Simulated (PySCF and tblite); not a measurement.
Values are calculated unless marked as measured or tabulated.
C5H7NSSi, numbered as in [CH3:1][S:2][SiH2:3][CH2:4][C:5]#[C:6][C:7]#[N:8].

The ensemble was built from 150 distance-geometry starts (ETKDG and KDG, MMFF94s, GFN2-xTB) and rests on GFN2-xTB geometries. Free energies are PBE0-D3(BJ)/def2-SVP single points with GFN2-xTB rigid-rotor and vibrational terms (modes under about 100 cm⁻¹ blended into free rotors). Symmetry numbers and mirror images are counted. Conformers within 2.5 kcal/mol (GFN2-xTB free energy) were kept, 4 at most. (PySCF 2.14, tblite 0.8.)

Rotational constants are equilibrium values for the commonest isotopes; dipoles come from the energy level named.

Torsions listed: C1–S2–Si3–C4, S2–Si3–C4–C5. Of a mirror pair one member is shown.

```
conformer        shape   symmetry
        1    64°, -75°  C1 (pair)
        2  -69°, -179°  C1 (pair)
        3   -178°, 72°  C1 (pair)
        4   180°, 180°         Cs
```

(1) Give the rotational constants and dipole components, as needed to look for these species in a jet-cooled rotational spectrum.

(2) Which type of transition is strongest for conformer 1?

Results:

(1) 
```csv
conformer,A (MHz),B (MHz),C (MHz),abs μa (D),abs μb (D),abs μc (D),κ,Ic−Ia−Ib (u Å²)
1,2383,705,574,3.15,2.24,0.35,-0.86,-48.7
2,5956,427,416,4.80,1.84,0.13,-1.00,-54.5
3,2591,590,514,5.22,2.90,0.54,-0.93,-67.3
4,7093,416,397,5.20,0.16,0.00,-0.99,-12.2
```

(2) a-type, since that component is clearly the largest; the top is near-prolate.


Conformer gaps in def2-SVP on xTB geometries can be 2 kcal/mol too large for S=O, P=O and other polar bonds.

The run behind this (15 atoms in its input) took 4.5 min of wall time on one thread of Intel Xeon Platinum 8259CL. The host was shared with other jobs.
